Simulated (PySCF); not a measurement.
## Electric field gradients of Hf(C5H4CN)Cl3 (SMILES N#C[c-]12->[Hf+]345([Cl])([Cl])([Cl])<-[cH]([cH]->3[cH]->41)[cH]->52)

Geometry:
| atom | x (Å) | y (Å) | z (Å) |
| --- | --- | --- | --- |
| Hf1 | -0.041 | 0.203 | -1.439 |
| C2 | 0.441 | -0.777 | 0.826 |
| C3 | 1.205 | -1.977 | 0.893 |
| N4 | 1.824 | -2.954 | 0.959 |
| C5 | -0.979 | -0.695 | 0.719 |
| C6 | -1.322 | 0.671 | 0.667 |
| C7 | -0.128 | 1.437 | 0.748 |
| C8 | 0.962 | 0.550 | 0.849 |
| H9 | -1.658 | -1.544 | 0.674 |
| H10 | -2.330 | 1.072 | 0.565 |
| H11 | -0.065 | 2.524 | 0.719 |
| H12 | 2.017 | 0.812 | 0.919 |
| Cl13 | 2.180 | 0.205 | -2.194 |
| Cl14 | -1.068 | 2.059 | -2.438 |
| Cl15 | -1.068 | -1.662 | -2.423 |

Method: field gradients with picture change at PBE0/pcSseg-1 (x2c-TZVPall-2c with s functions decontracted on Hf, pcSseg-1 with s functions decontracted on Cl), two-component X2C with spin–orbit coupling (screened-nuclear two-electron part), gas phase, finite nuclei, structure from PBE0-D3(BJ)/def2-SVP; PySCF 2.14.0.

Quadrupole moments (barn): 177Hf 3.37, 35Cl -0.08165, 14N 0.02044. Density functionals give field gradients at transition metals only roughly, most of all for d10 centres.

(1) Give Vzz, the asymmetry η and eQq/h.

(2) Where would the pure NQR of 35Cl at Cl13/Cl14/Cl15 lie?

(3) What do the heavy atoms' gradients become without picture change?

Answers

(1) 
```csv
nucleus,atoms,Vzz (au),η,eQq/h (MHz)
177Hf,Hf1,1.585,0.19,1255.0
35Cl,Cl13/Cl14/Cl15,0.757,0.37,-14.53
14N,N4,-0.959,0.12,-4.61
```

(2) I = 3/2: ν = ½|eQq/h|(1 + η²/3)^½ = 7 MHz, an estimate for the free molecule; solids mostly lie some per cent lower.

(3) 
```csv
atoms,with picture change,without
Hf1,1.585,1.653
```

Vzz in au. Without picture change the untransformed operator acts on decoupled orbitals, whose amplitude near the nucleus is too large.

The PySCF run behind this (15 atoms in its input) took 25 min of wall time on one thread of Arm Neoverse V1, with a peak memory of 3 GiB. The host was shared, so the time is rough.
